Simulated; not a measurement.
MoMe6 (C₆H₁₈Mo). The state is a singlet with charge 0. Geometry r2SCAN-D4/def2-SVP, basis def2-TZVP.

```
run  HOMO (eV)  LUMO (eV)
  A      -6.77      -2.37
  B      -8.30      -1.06
  C      -6.96      -2.14
  D      -9.20      -0.13
  E      -6.02      -2.92
  F      -5.82      -3.05
```

In the def2 sets Mo takes a core potential; there is no spin–orbit coupling. B3LYP takes the VWN-RPA correlation.

Task: The runs used B3LYP, CAM-B3LYP, PBE, PBE0, r2SCAN, ωB97M-V. Estimate which is which.

Result: A B3LYP (20 % exact exchange); B CAM-B3LYP (range-separated); C PBE0 (25 % exact exchange); D ωB97M-V (range-separated); E r2SCAN (0 % exact exchange); F PBE (0 % exact exchange). Exact exchange lowers occupied and raises empty levels; among semilocal functionals meta-GGAs tend to open the gap a little, and such runs are hard to tell apart. The gap grows from 2.77 eV (PBE) to 9.07 eV (ωB97M-V).

Run times: 6 timed runs behind this (inputs of 25 atoms) took 6.5 to 25 s of wall time each (median 9.5 s), on 4 threads of Arm Neoverse V2. The hosts were shared, and the program was a development build.
